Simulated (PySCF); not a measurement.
Isomers of C5H10F3NSi.

All values: PBE0/pcSseg-1 (PySCF) at GFN2-xTB geometries, gas phase, one conformer each.

Problem. Rank by the highest Hirshfeld charge on any atom, highest value first.
A. `[CH3:1][CH:2]([CH3:3])[SiH2:4]/[N:5]=[CH:6]\[C:7]([F:8])([F:9])[F:10]` with C1–C2–Si4–N5 61°, C2–Si4–N5–C6 112°
B. `[F:1][C:2]([F:3])([F:4])[C@H:5]1[CH2:6][CH2:7][N:8]([SiH3:9])[CH2:10]1` with C2–C5–C6–C7 130°, C5–C6–C7–N8 -32°, C6–C7–N8–Si9 -106°, C7–N8–C10–C5 -36°
C. `[F:1][C:2]([F:3])([F:4])[CH2:5][C@@H:6]1[CH2:7][NH:8][SiH2:9][CH2:10]1` with C2–C5–C6–C7 -64°, C5–C6–C7–N8 -164°, C6–C7–N8–Si9 30°, C7–N8–Si9–C10 -8°, N8–Si9–C10–C6 -16°

Solution. C (+0.372 e), A (+0.358 e), B (+0.337 e).

Problem. Rank by HOMO–LUMO gap, lowest first.
A. `[F:1][C:2]([F:3])([F:4])[C@H:5]1[CH2:6][CH2:7][N:8]([SiH3:9])[CH2:10]1` with C2–C5–C6–C7 130°, C5–C6–C7–N8 -32°, C6–C7–N8–Si9 -106°, C7–N8–C10–C5 -36°
B. `[CH3:1][C@@H:2]1[CH2:3][NH:4][Si@H:5]([C:6]([F:7])([F:8])[F:9])[CH2:10]1` with C1–C2–C3–N4 -78°, C2–C3–N4–Si5 -38°, C3–N4–Si5–C6 138°, N4–Si5–C10–C2 8°
C. `[F:1][C:2]([F:3])([F:4])[C@@H:5]1[CH2:6][CH2:7][CH2:8][N:9]1[SiH3:10]` with C2–C5–C6–C7 -127°, C5–C6–C7–C8 27°, C6–C7–C8–N9 -39°, C7–C8–N9–Si10 -159°
D. `[CH3:1][CH:2]([CH3:3])[SiH2:4]/[N:5]=[CH:6]\[C:7]([F:8])([F:9])[F:10]` with C1–C2–Si4–N5 61°, C2–Si4–N5–C6 112°
E. `[CH2:1]=[CH:2][N:3]([SiH3:4])[C@H:5]([CH3:6])[C:7]([F:8])([F:9])[F:10]` with C1–C2–N3–Si4 -169°, C2–N3–C5–C6 -92°

Solution. D (5.99 eV), E (6.84 eV), A (7.20 eV), C (7.38 eV), B (7.62 eV).

Problem. Rank by the lowest IAO charge on any atom, lowest value first.
A. `[CH2:1]=[CH:2][N:3]([SiH3:4])[C@H:5]([CH3:6])[C:7]([F:8])([F:9])[F:10]` with C1–C2–N3–Si4 -169°, C2–N3–C5–C6 -92°
B. `[F:1][C:2]([F:3])([F:4])[CH2:5][C@@H:6]1[CH2:7][NH:8][SiH2:9][CH2:10]1` with C2–C5–C6–C7 -64°, C5–C6–C7–N8 -164°, C6–C7–N8–Si9 30°, C7–N8–Si9–C10 -8°, N8–Si9–C10–C6 -16°
C. `[CH3:1][CH:2]([CH3:3])[SiH2:4]/[N:5]=[CH:6]\[C:7]([F:8])([F:9])[F:10]` with C1–C2–Si4–N5 61°, C2–Si4–N5–C6 112°
D. `[F:1][C:2]([F:3])([F:4])[C@H:5]1[CH2:6][CH2:7][N:8]([SiH3:9])[CH2:10]1` with C2–C5–C6–C7 130°, C5–C6–C7–N8 -32°, C6–C7–N8–Si9 -106°, C7–N8–C10–C5 -36°

Solution. B (-0.690 e), D (-0.514 e), C (-0.478 e), A (-0.454 e).

All values together:

| SMILES | μ (D) | HOMO (eV) | LUMO (eV) | lowest IAO charge (e) | highest IAO charge (e) | lowest Hirshfeld charge (e) | highest Hirshfeld charge (e) |
| --- | --- | --- | --- | --- | --- | --- | --- |
| FC(F)(F)[C@@H]1CCCN1[SiH3] | 2.40 | -6.76 | 0.62 | -0.519 (N) | +0.784 (C) | -0.179 (N) | +0.328 (Si) |
| C[C@@H]1CN[Si@H](C(F)(F)F)C1 | 3.46 | -7.10 | 0.52 | -0.682 (N) | +0.985 (Si) | -0.240 (N) | +0.376 (Si) |
| CC(C)[SiH2]/N=C\C(F)(F)F | 1.10 | -7.68 | -1.69 | -0.478 (N) | +0.856 (Si) | -0.200 (N) | +0.358 (Si) |
| C[C@@H]1C[C@@H](C(F)(F)F)N[SiH2]1 | 1.67 | -7.17 | 0.48 | -0.679 (N) | +0.871 (Si) | -0.249 (N) | +0.362 (Si) |
| FC(F)(F)C[C@@H]1CN[SiH2]C1 | 2.05 | -6.72 | 0.66 | -0.690 (N) | +0.888 (Si) | -0.249 (N) | +0.372 (Si) |
| C=CN([SiH3])[C@H](C)C(F)(F)F | 1.56 | -6.31 | 0.53 | -0.454 (N) | +0.794 (C) | -0.160 (C) | +0.336 (Si) |
| FC(F)(F)[C@H]1CCN([SiH3])C1 | 2.16 | -6.66 | 0.53 | -0.514 (N) | +0.803 (C) | -0.181 (N) | +0.337 (Si) |

Conformers: `[F:1][C:2]([F:3])([F:4])[C@@H:5]1[CH2:6][CH2:7][CH2:8][N:9]1[SiH3:10]` with C2–C5–C6–C7 -127°, C5–C6–C7–C8 27°, C6–C7–C8–N9 -39°, C7–C8–N9–Si10 -159°; `[CH3:1][C@@H:2]1[CH2:3][NH:4][Si@H:5]([C:6]([F:7])([F:8])[F:9])[CH2:10]1` with C1–C2–C3–N4 -78°, C2–C3–N4–Si5 -38°, C3–N4–Si5–C6 138°, N4–Si5–C10–C2 8°; `[CH3:1][CH:2]([CH3:3])[SiH2:4]/[N:5]=[CH:6]\[C:7]([F:8])([F:9])[F:10]` with C1–C2–Si4–N5 61°, C2–Si4–N5–C6 112°; `[CH3:1][C@@H:2]1[CH2:3][C@@H:4]([C:5]([F:6])([F:7])[F:8])[NH:9][SiH2:10]1` with C1–C2–C3–C4 -155°, C2–C3–C4–C5 -82°, C3–C4–N9–Si10 -31°, C4–N9–Si10–C2 11°; `[F:1][C:2]([F:3])([F:4])[CH2:5][C@@H:6]1[CH2:7][NH:8][SiH2:9][CH2:10]1` with C2–C5–C6–C7 -64°, C5–C6–C7–N8 -164°, C6–C7–N8–Si9 30°, C7–N8–Si9–C10 -8°, N8–Si9–C10–C6 -16°; `[CH2:1]=[CH:2][N:3]([SiH3:4])[C@H:5]([CH3:6])[C:7]([F:8])([F:9])[F:10]` with C1–C2–N3–Si4 -169°, C2–N3–C5–C6 -92°; `[F:1][C:2]([F:3])([F:4])[C@H:5]1[CH2:6][CH2:7][N:8]([SiH3:9])[CH2:10]1` with C2–C5–C6–C7 130°, C5–C6–C7–N8 -32°, C6–C7–N8–Si9 -106°, C7–N8–C10–C5 -36°.

Cost: 7 timed runs behind this (PBE0/pcSseg-1 NMR shielding; inputs of 20 atoms) needed 36 s to 1.8 min of wall time each (median 67 s), on one thread of various Arm Neoverse and Intel Xeon processors (where recorded). Some hosts were shared with other jobs.
